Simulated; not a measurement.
Geometry optimisation, DFT PBE, scalar-relativistic, plane waves, PAW.

The input (input.yaml):

```yaml
accuracy: low
crystal:
  lattice:
    - [7.67918, 0.0, 0.0]
    - [0.0, 7.67918, 0.0]
    - [0.0, 0.0, 18.79802]
  atoms:
    - { symbol: H, position: [0.409392, 0.0, 0.0531971] }
    - { symbol: H, position: [0.090608, 0.0, 0.0531971] }
    - { symbol: H, position: [0.909392, 0.0, 0.0531971] }
    - { symbol: H, position: [0.590608, 0.0, 0.0531971] }
    - { symbol: H, position: [0.409392, 0.5, 0.0531971] }
    - { symbol: H, position: [0.090608, 0.5, 0.0531971] }
    - { symbol: H, position: [0.909392, 0.5, 0.0531971] }
    - { symbol: H, position: [0.590608, 0.5, 0.0531971] }
    - { symbol: Si, position: [0.25, 0.0, 0.0992392] }
    - { symbol: Si, position: [0.75, 0.0, 0.0992392] }
    - { symbol: Si, position: [0.25, 0.5, 0.0992392] }
    - { symbol: Si, position: [0.75, 0.5, 0.0992392] }
    - { symbol: Si, position: [0.25, 0.25, 0.1714542] }
    - { symbol: Si, position: [0.75, 0.25, 0.1714542] }
    - { symbol: Si, position: [0.25, 0.75, 0.1714542] }
    - { symbol: Si, position: [0.75, 0.75, 0.1714542] }
    - { symbol: Si, position: [0.0, 0.25, 0.2436693] }
    - { symbol: Si, position: [0.5, 0.25, 0.2436693] }
    - { symbol: Si, position: [0.0, 0.75, 0.2436693] }
    - { symbol: Si, position: [0.5, 0.75, 0.2436693] }
    - { symbol: Si, position: [0.0, 0.0, 0.3158843] }
    - { symbol: Si, position: [0.5, 0.0, 0.3158843] }
    - { symbol: Si, position: [0.0, 0.5, 0.3158843] }
    - { symbol: Si, position: [0.5, 0.5, 0.3158843] }
    - { symbol: Si, position: [0.25, 0.0969069, 0.3827797] }
    - { symbol: Si, position: [0.75, 0.0969069, 0.3827797] }
    - { symbol: Si, position: [0.25, 0.4030931, 0.3827797] }
    - { symbol: Si, position: [0.75, 0.4030931, 0.3827797] }
    - { symbol: F, position: [0.75, 0.0192055, 0.4680291] }
    - { symbol: F, position: [0.25, 0.4807945, 0.4680291] }
    - { symbol: F, position: [0.75, 0.4807945, 0.4680291] }
    - { symbol: Ga, position: [0.007349, 0.4705118, 0.4579216] }
basis:
  ecutwfc: 420.0
kpoints:
  mp_grid: { grid: [2, 2, 1] }
hamiltonian:
  xc: pbe
  pseudopotentials: { kind: paw, paw: { folder: soft_1 } }
scf:
  occupations: { method: fermi_dirac, width: 0.02 }
  lower_state_search: "off"
relax:
  f_tol: 0.08
  max_steps: 25
  adjacent_minimum: "off"
  constraints: [{ sites: [0, 1, 2, 3, 4, 5, 6, 7, 8, 9, 10, 11] }]
output:
  write_density: true
  write_potential: true
  elf: true
  volumetric_format: npy
```

Launched with:

```bash
$ dft run input.yaml --threads 2 --pin off --max-ram 5120MiB --backend cpu --events-out ev --progress --plain --runs-dir out
```

Task: Where does it end, and by what steps?

Result: The forces met the threshold. The threshold is loose, so the end isn't yet a minimum. The force dipped under the threshold on the way, but the program's further checks kept it going. Limits of this set-up: thin slab, slab without dipole correction, low accuracy level. After 22 steps the energy has fallen by 4.043 eV; Ga32 moved furthest, 3.67 Å. Parted: Si27–Ga32 (2.39 → 3.97 Å), Si28–Ga32 (2.48 → 4.86 Å), F30–Ga32 (1.87 → 3.70 Å), F31–Ga32 (1.99 → 4.56 Å). Joined: Si25–Ga32 (3.70 → 2.68 Å).

```json
{"step": "0", "energy less start (eV)": "0.0000", "largest force component (eV/Å)": "3.712", "accepted": "yes"}
{"step": "1", "energy less start (eV)": "-1.8273", "largest force component (eV/Å)": "1.999", "accepted": "yes"}
{"step": "2", "energy less start (eV)": "-2.6295", "largest force component (eV/Å)": "1.246", "accepted": "yes"}
{"step": "3", "energy less start (eV)": "-2.9574", "largest force component (eV/Å)": "0.659", "accepted": "yes"}
{"step": "4", "energy less start (eV)": "-3.0870", "largest force component (eV/Å)": "0.285", "accepted": "yes"}
{"step": "5", "energy less start (eV)": "-3.1491", "largest force component (eV/Å)": "0.150", "accepted": "yes"}
{"step": "6", "energy less start (eV)": "-3.2092", "largest force component (eV/Å)": "0.214", "accepted": "yes"}
{"step": "7", "energy less start (eV)": "-3.2792", "largest force component (eV/Å)": "0.266", "accepted": "yes"}
{"step": "8", "energy less start (eV)": "-3.3592", "largest force component (eV/Å)": "0.306", "accepted": "yes"}
{"step": "9", "energy less start (eV)": "-3.4464", "largest force component (eV/Å)": "0.336", "accepted": "yes"}
{"step": "10", "energy less start (eV)": "-3.5372", "largest force component (eV/Å)": "0.356", "accepted": "yes"}
{"step": "11", "energy less start (eV)": "-3.6292", "largest force component (eV/Å)": "0.357", "accepted": "yes"}
{"step": "12", "energy less start (eV)": "-3.7215", "largest force component (eV/Å)": "0.360", "accepted": "yes"}
{"step": "13", "energy less start (eV)": "-3.7989", "largest force component (eV/Å)": "0.297", "accepted": "yes"}
{"step": "14", "energy less start (eV)": "-3.8603", "largest force component (eV/Å)": "0.371", "accepted": "yes"}
{"step": "15", "energy less start (eV)": "-3.9092", "largest force component (eV/Å)": "0.304", "accepted": "yes"}
{"step": "16", "energy less start (eV)": "-3.9478", "largest force component (eV/Å)": "0.134", "accepted": "yes"}
{"step": "17", "energy less start (eV)": "-3.9744", "largest force component (eV/Å)": "0.108", "accepted": "yes"}
{"step": "18", "energy less start (eV)": "-3.9926", "largest force component (eV/Å)": "0.095", "accepted": "yes"}
{"step": "19", "energy less start (eV)": "-4.0051", "largest force component (eV/Å)": "0.062", "accepted": "yes"}
{"step": "20", "energy less start (eV)": "-4.0193", "largest force component (eV/Å)": "0.065", "accepted": "yes"}
{"step": "21", "energy less start (eV)": "-4.0317", "largest force component (eV/Å)": "0.061", "accepted": "yes"}
{"step": "22", "energy less start (eV)": "-4.0431", "largest force component (eV/Å)": "0.068", "accepted": "yes"}
```

```xyz
32
Lattice="7.6792 0.0000 0.0000 0.0000 7.6792 0.0000 0.0000 0.0000 18.7980" Properties=species:S:1:pos:R:3
H 3.144 0.000 1.000
H 0.696 0.000 1.000
H 6.983 0.000 1.000
H 4.535 0.000 1.000
H 3.144 3.840 1.000
H 0.696 3.840 1.000
H 6.983 3.840 1.000
H 4.535 3.840 1.000
Si 1.920 0.000 1.865
Si 5.759 0.000 1.865
Si 1.920 3.840 1.865
Si 5.759 3.840 1.865
Si 1.934 1.920 3.172
Si 5.753 1.920 3.165
Si 1.922 5.757 3.266
Si 5.752 5.762 3.278
Si -0.002 1.925 4.470
Si 3.849 1.890 4.521
Si 0.005 5.765 4.665
Si 3.827 5.759 4.696
Si 0.049 0.093 5.922
Si 3.788 0.062 6.023
Si 0.005 3.764 5.942
Si 3.823 3.750 5.969
Si 1.884 0.628 7.332
Si 5.790 0.688 7.106
Si 1.901 3.044 7.147
Si 5.762 3.117 7.131
F 5.972 0.191 8.683
F 1.879 3.662 8.676
F 5.790 3.634 8.685
Ga 0.962 0.264 9.819
```

The run took 5 min on 2 threads of Arm Neoverse V1 (shared host), peak memory 1.7 GiB.
